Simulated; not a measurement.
Reactions of `C[S][Al]([F])[SiH3]`.

Program: an electronic-structure code. Geometries: PBE0-D4/def2-TZVP. ΔE: electronic, gas phase. CCSD(T)/CBS is the MP2 limit (def2-TZVPP, def2-QZVPP) plus CCSD(T) − MP2 in def2-TZVPP, frozen cores. This one scheme is used for every species. One conformer a species, not always the lowest.

```tsv
reaction	CCSD/CBS(def2) (kJ/mol)	CCSD(T)/CBS(def2) (kJ/mol)
`C[S][Al]([F])[SiH3]` + `CNCF` → `CN([SiH3])CF` + `C[S][AlH][F]`	-32	-31
`C[S][Al]([F])[SiH3]` + `[OH][Al]([SH])[Cl]` → `[SiH3][O][Al]([SH])[Cl]` + `C[S][AlH][F]`	-102	-98
`C[S][Al]([F])[SiH3]` + `CO[SiH2]O[SiH3]` → `[SiH3]O[SiH2]O[SiH3]` + `C[S][Al]([CH3])[F]`	-200	-197
`C[S][Al]([F])[SiH3]` + `[SiH3][AlH][SH]` → `[SiH3][AlH][S][SiH3]` + `C[S][AlH][F]`	-53	-53
`C[S][Al]([F])[SiH3]` + `N=C1OCO1` → `N=C1OC([SiH3])O1` + `C[S][AlH][F]`	31	31
```

Largest T1 diagnostic: 0.015, for `N=C1OC([SiH3])O1`.

Wall times of runs on species here: PBE0-D4/def2-TZVP vibrational analysis (10 runs), 50 s to 4.2 min each. They ran on 2 to 4 threads of various AMD EPYC, Arm Neoverse and Intel Xeon processors (where recorded). Some shared hosts; development build.
